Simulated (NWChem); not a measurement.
|  | SMILES | formula | geometry optimised at |
|---|---|---|---|
| A | [CH3][In]([Cl])[Br] | CH3BrClIn | PBE0/def2-SVP |
| B | [CH3][In]([F])[Cl] | CH3ClFIn | PBE0/def2-SVP |
| C | [NH2][Mg][OH] | MgNH3O | PBE0/def2-SVP |
| D | O[Se]N | NH3SeO | PBE0/def2-SVP |

Q: Rank by vertical ionisation energy (ΔSCF), lowest first, as NWChem gives it at PBE0/def2-SVP; def2 core potentials past Kr. Flexible species stand in one conformer each, which need not be the lowest.

A: C (8.65 eV), D (8.89 eV), A (10.16 eV), B (10.77 eV)
